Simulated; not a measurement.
The numbers below are computed, except where a source is named.
Species: Pu46+. Configuration: [Kr] 4d10 4f2 (the NIST ground configuration).

Level of theory: Dirac Kohn-Sham, PBE, spin-unpolarised, spherical densities, point nucleus; open shells are shared between the two j in proportion to 2j + 1 (a radial shooting solver on a logarithmic mesh with Libxc functionals).

Energy parts (hartree):
part                       energy
total                 -28330.3077
kinetic                35515.9811
electron-nucleus      -69918.5014
Hartree                 6484.4204
exchange-correlation    -412.2078

Orbitals (lengths in bohr, moments of r in powers of bohr; <r^-3> diverges for s and p1/2; r(90%) holds 90 % of the orbital's charge):
| orbital | occ. | eigenvalue (hartree) | r(90%) | <r^-3> | small-component weight |
|---|---|---|---|---|---|
| 1s1/2 | 2 | -4563.813 | 0.0245 | - | 1.34e-01 |
| 2s1/2 | 2 | -921.3069 | 0.0866 | - | 3.18e-02 |
| 2p1/2 | 2 | -891.3847 | 0.0749 | - | 3.19e-02 |
| 2p3/2 | 4 | -734.6352 | 0.0888 | 38220 | 2.67e-02 |
| 3s1/2 | 2 | -290.1674 | 0.209 | - | 1.11e-02 |
| 3p1/2 | 2 | -276.8005 | 0.201 | - | 1.10e-02 |
| 3p3/2 | 4 | -239.9714 | 0.226 | 9738 | 9.52e-03 |
| 3d3/2 | 4 | -219.3559 | 0.202 | 1730 | 9.37e-03 |
| 3d5/2 | 6 | -211.9674 | 0.209 | 1317 | 9.00e-03 |
| 4s1/2 | 2 | -123.9004 | 0.417 | - | 4.55e-03 |
| 4p1/2 | 2 | -117.8924 | 0.416 | - | 4.47e-03 |
| 4p3/2 | 4 | -106.6229 | 0.456 | 3078 | 3.96e-03 |
| 4d3/2 | 4 | -97.36267 | 0.450 | 538.6 | 3.78e-03 |
| 4d5/2 | 6 | -95.14564 | 0.460 | 402.7 | 3.66e-03 |
| 4f5/2 | 0.857143 | -83.87099 | 0.429 | 109.3 | 3.36e-03 |
| 4f7/2 | 1.14286 | -83.19961 | 0.434 | 102.7 | 3.31e-03 |

The highest occupied level is 4f7/2 at -2264.0 eV. The density falls to 0.001 e/bohr^3 at r = 0.91 bohr. Summed over all electrons, <r^2> = 2.581 bohr^2, which gives a Langevin (diamagnetic) susceptibility term of -2.04 x 10^-6 cm^3/mol. For comparison, the ionisation energy in NIST's Atomic Spectra Database is 2310 eV (theoretical). In exact Kohn-Sham theory the highest level is minus the ionisation energy; the functional's error, spin-orbit coupling or QED terms that a run lacks, the filling of open shells and the uncertainty of a tabulated value can all part the two.

Beside tabulated values, note that spin-unpolarised runs miss the spin-polarisation part of the exchange energy of open shells.

The run behind this needed 0.18 s (wall time) on one thread (processor not recorded).
